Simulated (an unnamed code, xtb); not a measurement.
A geometry optimisation of C2H2F2I with r2SCAN-D4/def2-SVP

The starting geometry of this gas-phase doublet has its atoms placed at random.

```yaml
atoms:
  - { symbol: C, position_ang: [-0.4325, -0.6697, -0.6375] }
  - { symbol: C, position_ang: [-1.1481, -0.6099, 1.5933] }
  - { symbol: F, position_ang: [0.3091, -0.2975, -1.7764] }
  - { symbol: F, position_ang: [0.8510, -0.5333, 1.5228] }
  - { symbol: I, position_ang: [1.4095, -1.1420, -0.0014] }
  - { symbol: H, position_ang: [-0.5484, 0.4835, 1.9358] }
  - { symbol: H, position_ang: [-0.6760, -1.8017, 1.0309] }
```

Guess where an optimisation with r2SCAN-D4/def2-SVP ends from this start.

It ends as a structure with I5 bridging C1 and F4, given below by its coordinates. Distances that change by over a tenth: C2–H6 (1.29 → 1.09 Å), F3–I5 (2.25 → 2.88 Å), F4–I5 (1.73 → 2.25 Å). Contacts that close: C1–C2 (2.34 → 1.32 Å), C2–H7 (1.40 → 1.09 Å).

The energy falls by 12.50 eV over 22 steps:

```tsv
step	E − E(last) (eV)
1	12.499
3	7.189
6	3.319
8	1.994
10	1.114
13	0.262
15	0.126
17	0.044
20	0.001
22	0.000
```

Final geometry (Å):

```xyz
7

C    -0.1118   -0.4978   -0.2101
C    -0.8439   -0.4360    0.8915
F    -0.4979   -0.1483   -1.4264
F     1.5879   -1.4676    1.9850
I     1.8999   -1.1986   -0.2303
H    -1.8707   -0.0647    0.8234
H    -0.3989   -0.7576    1.8342
```

From the same start GFN2-xTB reaches the same bonding as this run.

From so rough a start the end depends on the optimiser's path, so another program may land elsewhere. No frequencies were run, so the end isn't proven a minimum. Open shells are spin-unrestricted. Atoms past krypton carry core potentials, without spin–orbit terms. Run with the unnamed code, 3.7 min on 2 threads of Arm Neoverse V1 (shared host).
